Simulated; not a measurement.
## Molecular dynamics, step by step

CH$_{4}$BFO, singlet, PBE0-D4/def2-SVP. Settings (timestep in fs, temperature in K; T counts 18 degrees of freedom):

```yaml
hamiltonian: {xc: pbe0, dispersion: d4}
md: {n_steps: 30, timestep: 0.5, temperature: 200, ensemble: nve, seed: 453, initial_velocities: maxwell_boltzmann}
```

Start, the saddle point found with PBE0-D4 in triple zeta (not stationary at another level):

```json
{"atom": "B1", "x (Å)": "-0.4218", "y (Å)": "0.0421", "z (Å)": "-0.3686"}
{"atom": "F2", "x (Å)": "0.6018", "y (Å)": "-0.8665", "z (Å)": "-1.5035"}
{"atom": "O3", "x (Å)": "-1.3550", "y (Å)": "0.1243", "z (Å)": "-1.2113"}
{"atom": "H4", "x (Å)": "-0.3983", "y (Å)": "-0.5564", "z (Å)": "-1.8477"}
{"atom": "C5", "x (Å)": "0.2613", "y (Å)": "0.2738", "z (Å)": "0.9828"}
{"atom": "H6", "x (Å)": "-0.3943", "y (Å)": "0.8310", "z (Å)": "1.6534"}
{"atom": "H7", "x (Å)": "1.1898", "y (Å)": "0.8329", "z (Å)": "0.8477"}
{"atom": "H8", "x (Å)": "0.5165", "y (Å)": "-0.6811", "z (Å)": "1.4475"}
```

```
step  time (fs)  potential energy less the start (meV)  kinetic energy (meV)  T (K)
   0       0.00                                    0.0                 155.1    200
   2       1.00                                    7.7                 147.6    190
   4       2.00                                   24.4                 131.1    169
   6       3.00                                   36.5                 119.0    153
   8       4.00                                   41.7                 113.7    147
  10       5.00                                   47.0                 108.4    140
  12       6.00                                   57.3                  98.1    126
  14       7.00                                   69.9                  85.6    110
  16       8.00                                   77.1                  78.4    101
  18       9.00                                   75.0                  80.5    104
  20      10.00                                   69.9                  85.4    110
  22      11.00                                   70.6                  84.8    109
  24      12.00                                   72.0                  83.7    108
  26      13.00                                   57.5                  98.4    127
  28      14.00                                   17.5                 138.3    178
  30      15.00                                  -46.9                 202.8    261
```

Step 16, positions (Å) and forces (eV/Å):

| atom | x | y | z | Fx | Fy | Fz |
| --- | --- | --- | --- | --- | --- | --- |
| B1 | -0.389 | 0.071 | -0.416 | 0.182 | -0.403 | 0.227 |
| F2 | 0.605 | -0.869 | -1.486 | -0.644 | 0.411 | 0.006 |
| O3 | -1.388 | 0.123 | -1.208 | 1.198 | -0.218 | 0.163 |
| H4 | -0.428 | -0.578 | -1.849 | -0.130 | 0.028 | 0.089 |
| C5 | 0.283 | 0.260 | 0.986 | -1.514 | 1.086 | -0.349 |
| H6 | -0.511 | 0.769 | 1.603 | 0.757 | -0.308 | -0.213 |
| H7 | 1.196 | 0.865 | 0.987 | 0.032 | 0.102 | -0.147 |
| H8 | 0.509 | -0.694 | 1.436 | 0.119 | -0.698 | 0.223 |

Step 22, positions (Å) and forces (eV/Å):

```tsv
atom	x	y	z	Fx	Fy	Fz
B1	-0.374	0.075	-0.433	0.277	-0.357	0.634
F2	0.601	-0.867	-1.479	-0.424	0.415	0.194
O3	-1.391	0.120	-1.205	1.285	-0.256	0.094
H4	-0.442	-0.580	-1.815	-0.515	0.023	-0.317
C5	0.281	0.261	0.984	-0.562	-0.180	-0.816
H6	-0.488	0.729	1.588	-0.311	0.312	0.518
H7	1.181	0.878	1.021	0.195	0.077	-0.192
H8	0.502	-0.722	1.427	0.054	-0.034	-0.116
```

Step 24, positions (Å) and forces (eV/Å):

```
atom       x       y       z      Fx      Fy      Fz
  B1  -0.369   0.076  -0.437   0.385  -0.396   0.698
  F2   0.599  -0.866  -1.477  -0.391   0.441   0.274
  O3  -1.390   0.119  -1.204   1.252  -0.288  -0.003
  H4  -0.455  -0.581  -1.808  -0.648   0.068  -0.366
  C5   0.278   0.261   0.982  -0.095  -0.590  -0.801
  H6  -0.480   0.719   1.589  -0.597   0.456   0.694
  H7   1.179   0.884   1.029   0.095  -0.040  -0.209
  H8   0.502  -0.736   1.424  -0.001   0.349  -0.288
```

Last step (30):

```
8
angstrom
B -0.3494 0.0762 -0.4479
F 0.5923 -0.8610 -1.4690
O -1.3838 0.1145 -1.2014
H -0.5363 -0.5737 -1.8080
C 0.2717 0.2596 0.9733
H -0.4902 0.7112 1.6281
H 1.1760 0.8968 1.0403
H 0.4996 -0.7518 1.3952
```

The run took about 35 s on 2 CPU threads of an Arm Neoverse V1 (shared host).
